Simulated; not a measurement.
Basis sets compared for InH2(OEt) (C₂H₇InO). The state is a singlet with charge 0. Geometry PBE-D4/def2-SVP. The program on 2 threads of Intel Xeon Platinum 8488C on a shared host; times are rough, and most runs start from earlier orbitals.

| atom | x (Å) | y (Å) | z (Å) |
| --- | --- | --- | --- |
| C1 | 0.805 | 0.205 | 0.810 |
| C2 | -0.224 | -0.914 | 0.936 |
| In3 | -0.541 | 0.886 | -1.935 |
| O4 | 0.738 | 0.981 | -0.359 |
| H5 | -0.040 | 2.138 | -3.011 |
| H6 | -1.794 | -0.309 | -1.941 |
| H7 | 1.829 | -0.239 | 0.887 |
| H8 | 0.708 | 0.882 | 1.696 |
| H9 | -0.088 | -1.470 | 1.887 |
| H10 | -1.261 | -0.515 | 0.925 |
| H11 | -0.132 | -1.644 | 0.104 |

In the def2 sets In takes a core potential; there is no spin–orbit coupling. Another isomer (singlet) lies 0.94 eV lower at PBE0-D4/def2-TZVP; other spin states weren't run for this one.

Binding counts from free atoms (C triplet, In doublet, O triplet, H doublet) in the same basis, without a counterpoise term.

| level | functions | energy (Eh) | HOMO (eV) | LUMO (eV) | binding per atom (eV) | wall time |
| --- | --- | --- | --- | --- | --- | --- |
| PBE-D4/def2-SVP | 103 | -345.4451 | -5.63 | -2.12 | 3.53 | 1.6 s |
| PBE0-D4/def2-SVP | 103 | -345.4590 | -6.98 | -1.44 | 3.47 | 1.8 s |

(1) Estimate the rows for PBE-D4/def2-TZVP (with forces), PBE0-D4/def2-TZVP.

Answers

(1) 
```
                         level  functions  energy (Eh)  HOMO (eV)  LUMO (eV)  binding per atom (eV)  wall time
PBE-D4/def2-TZVP (with forces)        185    -345.6345      -5.76      -2.22                   3.51        3 s
             PBE0-D4/def2-TZVP        185    -345.6444      -7.11      -1.54                   3.45      3.4 s
```
